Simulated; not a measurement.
## Nudged elastic band run: ClFH₂O₂Si

input.yaml

```yaml
crystal:
  periodic: [false, false, false]
  atoms:
    - { symbol: O, position_ang: [-0.674221, -0.174023, 1.401558] }
    - { symbol: Si, position_ang: [0.073839, 0.131881, -0.028925] }
    - { symbol: O, position_ang: [0.778566, -1.278991, -0.494154] }
    - { symbol: F, position_ang: [1.191872, 1.28813, 0.09912] }
    - { symbol: Cl, position_ang: [-1.298248, 0.835278, -1.410504] }
    - { symbol: H, position_ang: [-1.503584, 0.320344, 1.539951] }
    - { symbol: H, position_ang: [1.492975, -1.190619, -1.152647] }
basis:
  gaussian: { orbitals: "6-31G*" }
hamiltonian:
  xc: pbe
neb:
  order_check: false
  images: 7
  f_tol: 0.05
  max_iterations: 60
  final_atoms:
    - { symbol: O, position_ang: [-0.76686672, 0.328049, 1.37555694] }
    - { symbol: Si, position_ang: [0.1014772, 0.33290371, -0.02024541] }
    - { symbol: O, position_ang: [0.75830266, -1.16415287, -0.2526085] }
    - { symbol: F, position_ang: [1.21077938, 1.48156501, 0.13691103] }
    - { symbol: Cl, position_ang: [-1.02954082, 0.8453066, -1.67424334] }
    - { symbol: H, position_ang: [-1.21145844, -0.52009794, 1.56471654] }
    - { symbol: H, position_ang: [0.99850575, -1.3715735, -1.17568826] }
  initial_path:
    images:
      - { positions_ang: [[-0.674221, -0.174023, 1.401558], [0.073839, 0.131881, -0.028925], [0.778566, -1.278991, -0.494154], [1.191872, 1.28813, 0.09912], [-1.298248, 0.835278, -1.410504], [-1.503584, 0.320344, 1.539951], [1.492975, -1.190619, -1.152647]] }
      - { positions_ang: [[-0.66049037, -0.13765135, 1.42071064], [0.08600321, 0.14200311, -0.01255973], [0.7773631, -1.2671199, -0.48743385], [1.22539327, 1.29066718, 0.1130302], [-1.28668913, 0.79959991, -1.40223183], [-1.53478819, 0.28952201, 1.50667324], [1.45440711, -1.18502097, -1.18378968]] }
      - { positions_ang: [[-0.64675975, -0.1012797, 1.43986328], [0.09816742, 0.15212522, 0.00380555], [0.7761602, -1.2552488, -0.48071371], [1.25891453, 1.29320436, 0.1269404], [-1.27513026, 0.76392182, -1.39395966], [-1.56599238, 0.25870002, 1.47339549], [1.41583922, -1.17942293, -1.21493236]] }
      - { positions_ang: [[-0.63302912, -0.06490805, 1.45901592], [0.11033164, 0.16224733, 0.02017082], [0.77495729, -1.24337769, -0.47399356], [1.2924358, 1.29574154, 0.1408506], [-1.26357138, 0.72824373, -1.38568749], [-1.59719656, 0.22787803, 1.44011773], [1.37727133, -1.1738249, -1.24607503]] }
      - { positions_ang: [[-0.61929849, -0.0285364, 1.47816856], [0.12249585, 0.17236944, 0.0365361], [0.77375439, -1.23150659, -0.46727341], [1.32595706, 1.29827872, 0.15476081], [-1.25201251, 0.69256564, -1.37741532], [-1.62840075, 0.19705605, 1.40683998], [1.33870345, -1.16822686, -1.27721771]] }
      - { positions_ang: [[-0.65619055, 0.06060995, 1.45251566], [0.11724119, 0.21250301, 0.02234072], [0.76989146, -1.21466816, -0.41360718], [1.29716264, 1.34410029, 0.15029836], [-1.19639459, 0.73075088, -1.45162232], [-1.52416517, 0.01776755, 1.44630912], [1.25365402, -1.21906352, -1.25183535]] }
      - { positions_ang: [[-0.69308261, 0.1497563, 1.42686275], [0.11198652, 0.25263657, 0.00814534], [0.76602853, -1.19782973, -0.35994095], [1.26836822, 1.38992187, 0.14583592], [-1.14077667, 0.76893612, -1.52582933], [-1.4199296, -0.16152095, 1.48577826], [1.1686046, -1.26990018, -1.22645299]] }
      - { positions_ang: [[-0.72997467, 0.23890265, 1.40120985], [0.10673186, 0.29277014, -0.00605003], [0.76216559, -1.1809913, -0.30627472], [1.2395738, 1.43574344, 0.14137347], [-1.08515874, 0.80712136, -1.60003633], [-1.31569402, -0.34080945, 1.5252474], [1.08355518, -1.32073684, -1.20107063]] }
      - { positions_ang: [[-0.76686672, 0.328049, 1.37555694], [0.1014772, 0.33290371, -0.02024541], [0.75830266, -1.16415287, -0.2526085], [1.21077938, 1.48156501, 0.13691103], [-1.02954082, 0.8453066, -1.67424334], [-1.21145844, -0.52009794, 1.56471654], [0.99850575, -1.3715735, -1.17568826]] }
```

Launched with:

```bash
$ dft run input.yaml --threads 1 --pin off --max-ram 2048MiB --backend cpu --events-out ev --progress --plain --runs-dir out
```

Output, in part (warnings, iteration lines, the closing report on the highest movable image, with atoms numbered from 0):

```
NEB end point (image 0): max|allowed force component| = 4.823e-3 eV/Å (the criterion of neb.relax_end_points is 1.000e-2)
NEB end point (image 8): max|allowed force component| = 7.689e-3 eV/Å (the criterion of neb.relax_end_points is 1.000e-2)
NEB iter   1: max|band force component| = 1.592e1 eV/Å  barrier→ = 1.3029 eV  barrier← = 1.3111 eV  Δτ_max = 0.1993 Å  (231 SCF iters)
NEB iter   2: max|band force component| = 1.029e0 eV/Å  barrier→ = 0.0673 eV  barrier← = 0.0755 eV  Δτ_max = 0.1332 Å  (200 SCF iters)
NEB iter   3: max|band force component| = 8.015e-1 eV/Å  barrier→ = 0.0298 eV  barrier← = 0.0379 eV  Δτ_max = 0.0470 Å  (192 SCF iters)
NEB iter   4: max|band force component| = 2.783e-1 eV/Å  barrier→ = 0.0127 eV  barrier← = 0.0208 eV  CI = image 4  Δτ_max = 0.0393 Å  (183 SCF iters)
NEB iter   5: max|band force component| = 1.489e-1 eV/Å  barrier→ = 0.0103 eV  barrier← = 0.0184 eV  CI = image 3  Δτ_max = 0.0269 Å  (188 SCF iters)
NEB iter   6: max|band force component| = 1.026e-1 eV/Å  barrier→ = 0.0100 eV  barrier← = 0.0182 eV  CI = image 3  Δτ_max = 0.0102 Å  (183 SCF iters)
NEB iter   7: max|band force component| = 5.829e-2 eV/Å  barrier→ = 0.0099 eV  barrier← = 0.0180 eV  CI = image 3  Δτ_max = 0.0085 Å  (179 SCF iters)
NEB iter   8: max|band force component| = 2.234e-2 eV/Å  barrier→ = 0.0098 eV  barrier← = 0.0180 eV  CI = image 3  Δτ_max = 0.0000 Å  (360 SCF iters)
Total energy: -27232.02189408 eV, -1000.7583460801 hartree
Atom 0 at    -0.610724     0.062524     1.471257 Å, force     0.000186    -0.006365    -0.005097 eV/Å
Atom 1 at     0.126221     0.202332     0.009908 Å, force     0.004640     0.006834    -0.003161 eV/Å
Atom 2 at     0.789350    -1.247453    -0.404793 Å, force     0.001161    -0.007540     0.007574 eV/Å
Atom 3 at     1.266524     1.331614     0.114990 Å, force     0.000781     0.001993    -0.006069 eV/Å
Atom 4 at    -1.222114     0.832390    -1.431780 Å, force    -0.001943     0.004148     0.006511 eV/Å
Atom 5 at    -1.583215     0.006178     1.434598 Å, force    -0.005635    -0.000143    -0.000094 eV/Å
Atom 6 at     1.295157    -1.255584    -1.239781 Å, force     0.000811     0.001073     0.000336 eV/Å
Dipole moment:    -0.116490    -0.180816    -0.174987 e Å
```

The run converged. A vibrational analysis at the climbing image gives one clearly imaginary mode, 137i cm⁻¹: a first-order saddle point.

Final band (atoms are numbered from 1 in the order of the input):

```
image  path coordinate (Å)  energy (kcal/mol)  dihedral H6–O1–Si2–O3 (°)
    0                 0.00                0.0                       -146
    1                 0.18                0.1                       -133
    2                 0.35                0.2                       -118
    3                 0.53                0.2                       -104
    4                 0.71                0.2                        -90
    5                 0.90                0.1                        -76
    6                 1.09                0.0                        -62
    7                 1.27               -0.1                        -49
    8                 1.46               -0.2                        -34
```

Run time: 110 s on 1 thread of Intel(R) Xeon(R) 6975P-C (Granite Rapids), on a shared host, peak memory 0.14 GiB.
